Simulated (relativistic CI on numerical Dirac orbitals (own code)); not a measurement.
Radial Dirac CI calculation of Dy IV: levels, rates and radial parameters.

Command:

```sh
python run_levels.py task.json out
```

Input:

```
atom Dy  Z=66  charge=3  electrons=63
nucleus A=164  rms_radius_fm=5.2218
hamiltonian dirac-coulomb  breit=on  qed=on  c_scale=1
orbitals kli  potential=per-configuration
slater_scale 0.85
correlation p86
mixing on
configurations
  [Xe] 4f9
  [Xe] 4f8 5d
  [Xe] 4f8 6s
  [Xe] 4f8 6p
  [Kr] 4d10 4f11 5s2 5p4
  [Kr] 4d10 4f10 5s2 5p5
  [Xe] 4f8 6d
  [Xe] 4f8 7s
  [Xe] 4f8 5f
  [Xe] 4f8 8s
  [Xe] 4f7 6s2
end
```

Hardware: one thread of Intel Xeon Platinum 8488C, on a shared host. Rates were computed among at most 200 levels.

Question: How large is the problem, and how long does it take?

Answer: 14223 determinants at the lowest M give 14223 levels; 122 SCF iterations in all; about 46 s of CPU and 0.69 GiB at the peak.
